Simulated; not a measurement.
Results of a calculation; reference values are marked as such.
Species: Ir II. Configuration: [Xe] 4f14 5d7 6s1 (the NIST ground configuration). Level of theory: Dirac Kohn-Sham, BP86, spin-unpolarised, spherical densities, finite nucleus; open shells fill j = l - 1/2 first; Fermi nuclear charge, rms radius 5.4032 fm (a radial shooting solver on a logarithmic mesh with Libxc functionals).

Normalised radial functions P(r) = r R(r) (large component), r in bohr:

```
   r/bohr * 5p1/2, o 4f5/2 (the largest magnitude, 1.33, reaches the edge; | marks zero, & curves that meet)
0.0008862                             &
 0.001387                             &
 0.002188                             &
 0.003425                             o*
 0.005404                             o*
 0.008459                             o *
  0.01335                             o  *
  0.02089                             o    *
  0.03296                             o     *
  0.05158                             |o  *
  0.08138                          *  |  o
   0.1274                     *       |       o
    0.201                            *|                 o
   0.3146                             |           *              o
   0.4963                             |*                         o
    0.783        *                    |               o
    1.226          *                  |     o
    1.934                       *     |o
    3.027                            *o
    4.775                             &
    7.474                             &
```

5p1/2: eigenvalue -72.807 eV, 3 radial nodes at r = 0.0694, 0.206, 0.509 bohr, <r> = 1.07 bohr, 90 % of the charge inside 1.55 bohr. 4f5/2: eigenvalue -71.920 eV, 0 radial nodes, <r> = 0.531 bohr, 90 % of the charge inside 0.863 bohr.

Time and hardware: the calculation behind this needed 0.19 s of wall time on one thread (processor not recorded).
